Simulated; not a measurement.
Kohn–Sham single points on CH$_{4}$F$_{2}$OSi$_{2}$ (`FC1(F)O[SiH2][SiH2]1`).

```yaml
crystal:
  periodic: [false, false, false]
  atoms:
    - {symbol: F, position_ang: [-2.263374, -0.129460, -0.090084]}
    - {symbol: C, position_ang: [-1.012702, -0.615866, 0.082266]}
    - {symbol: F, position_ang: [-1.165643, -1.875378, 0.552206]}
    - {symbol: O, position_ang: [-0.379867, -0.669105, -1.144244]}
    - {symbol: Si, position_ang: [1.034366, 0.258440, -1.032022]}
    - {symbol: Si, position_ang: [0.201373, 0.527914, 1.117264]}
    - {symbol: H, position_ang: [1.006982, 1.381303, -2.000643]}
    - {symbol: H, position_ang: [2.234519, -0.577295, -1.279059]}
    - {symbol: H, position_ang: [0.835347, -0.165789, 2.264199]}
    - {symbol: H, position_ang: [-0.408000, 1.814134, 1.533118]}
basis:
  gaussian: {orbitals: def2-TZVPP}
hamiltonian: {xc: {name: B3LYP}, dispersion: d4}
output: {forces: true, orbitals: {seedname: orbitals}}
```

```sh
$ dft run in.yaml --threads 4 --pin off --events-out ev --progress --plain --max-ram 10444MiB
```

It prints (some lines left out):

```
Functional definition: B3LYP
1461 factors; their error is unknown
mean field evaluation 1: about -24338.7590 eV, gradient 5.7e1 eV
mean field evaluation 2: about -24326.9084 eV, gradient 9.9e1 eV
mean field evaluation 4: about -24343.5947 eV, gradient 6.4e0 eV
mean field evaluation 8: about -24343.6815 eV, gradient 3.7e-1 eV
mean field evaluation 16: about -24343.6816 eV, gradient 5.3e-5 eV
mean field -24343.68162765 eV, -894.6137990761 hartree, gradient 5.3e-5 eV, S^2 0.000000; 0 other end points of the search recorded, 0 dependent functions left out
reference -24343.68189751 eV, -894.6138089932 hartree; 32, 32 occupied and 232, 232 virtual orbitals, 1461 factors
Total energy: -24344.08545324 eV, -894.6286393926 hartree
Atom 0 at    -2.263374    -0.129460    -0.090084 Å, force    -0.435684     0.176829    -0.050351 eV/Å
Atom 1 at    -1.012702    -0.615866     0.082266 Å, force     0.179131     0.168507     0.149486 eV/Å
Atom 2 at    -1.165643    -1.875378     0.552206 Å, force    -0.050024    -0.436559     0.175275 eV/Å
Atom 3 at    -0.379867    -0.669105    -1.144244 Å, force     0.091462    -0.035629    -0.252043 eV/Å
Atom 4 at     1.034366     0.258440    -1.032022 Å, force     0.255119     0.086908    -0.199002 eV/Å
Atom 5 at     0.201373     0.527914     1.117264 Å, force     0.032843     0.092810     0.195922 eV/Å
Atom 6 at     1.006982     1.381303    -2.000643 Å, force     0.008977    -0.070991     0.056022 eV/Å
Atom 7 at     2.234519    -0.577295    -1.279059 Å, force    -0.070803     0.056428     0.009269 eV/Å
Atom 8 at     0.835347    -0.165789     2.264199 Å, force    -0.046893     0.046451    -0.066534 eV/Å
Atom 9 at    -0.408000     1.814134     1.533118 Å, force     0.035873    -0.084754    -0.018043 eV/Å
Dipole moment:     0.549400     0.407511     0.170161 e Å
```

Hardware: 4 threads of an Arm Neoverse V1 on a shared host. Wall time 6 s, peak host memory 0.82 GiB.

The same input with `hamiltonian: {xc: {name: B2PLYP}}` and no forces (abridged; 7 s):

```
Functional definition: B2PLYP
mean field evaluation 16: about -24320.9744 eV, gradient 7.4e-5 eV
mean field -24320.97436508 eV, -893.7793225682 hartree, gradient 2.8e-6 eV, S^2 0.000000
14 core orbitals not correlated: weight in the atoms' cores, before any rotation towards them, 1.000 or more for the frozen orbitals, at most 0.000 for the correlated occupied ones
second order -36.76614555 eV of doubles, -0.00000000 eV of singles
Total energy: -24330.90139563 eV, -894.1441342120 hartree
```

B3LYP takes the VWN-RPA correlation (the form of Gaussian; ORCA's B3LYP/G).
